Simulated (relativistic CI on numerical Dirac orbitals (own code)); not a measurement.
## Radial parameters of Mt71+

Method of calculation: Dirac-Coulomb-Breit CI, separate exchange-only KLI orbitals for each configuration, model QED (radiative potential, 1s self-energy scaled to tabulated hydrogen-like ionisation energies), unscaled Slater integrals (own radial code, finite nucleus).

Slater integrals F^k, G^k are unscaled and averaged over j, outside the closed core [Ar] 3d10; ζ comes from projecting the Hamiltonian with its Breit term on Σ l·s of the shell.

- 4s2 4p6 4d2: F^2(4d,4d) = 410990, F^4(4d,4d) = 279990, ζ(4d) = 456450 cm⁻¹; <r>(4d) = 0.2406, <r^2>(4d) = 0.06641 (bohr units).
- 4s2 4p6 4d 4f: ζ(4d) = 456080, F^2(4d,4f) = 417120, F^4(4d,4f) = 269350, G^1(4d,4f) = 390110, G^3(4d,4f) = 279720, G^5(4d,4f) = 208870, ζ(4f) = 102940 cm⁻¹; <r>(4d) = 0.2407, <r^2>(4d) = 0.06648, <r>(4f) = 0.2188, <r^2>(4f) = 0.05383 (bohr units).
- 4s2 4p5 4d3: ζ(4p) = 4.1938e+06, F^2(4d,4d) = 410960, F^4(4d,4d) = 279970, F^2(4p,4d) = 409370, G^1(4p,4d) = 498520, G^3(4p,4d) = 319790, ζ(4d) = 455680 cm⁻¹; <r>(4p) = 0.2388, <r^2>(4p) = 0.06514, <r>(4d) = 0.2406, <r^2>(4d) = 0.06641 (bohr units).

Task: Give the Racah parameters of the d shell in 4s2 4p6 4d2.

Result: B = F²/49 − 5F⁴/441 = 5213 cm⁻¹ and C = 35F⁴/441 = 22222 cm⁻¹.

Averages of the first 10 configurations, taken without configuration mixing, which lowers the lowest level and can move excited configurations by several eV; other configurations of the list can lie among them:

```csv
Configuration,Parity,States,Average energy above the lowest level (eV)
4s2 4p6 4d2,even,45,177.3
4s2 4p6 4d 4f,odd,140,609.1
4s2 4p5 4d3,odd,720,828.9
4s2 4p5 4d2 4f,even,3780,1256.5
4s 4p6 4d3,even,240,1579.5
4s 4p6 4d2 4f,odd,1260,2007.3
4s2 4p6 4f 5s,odd,28,2015.1
4s2 4p6 4d 5s,even,20,1584.6
4s2 4p6 4d 5p,odd,60,1923.1
4s2 4p6 4f2,even,91,1045.9
```

The calculation behind this needed 1.7 s (wall time) on one thread of Intel Xeon Platinum 8375C (Ice Lake). The host was shared with other jobs, which can slow a run.
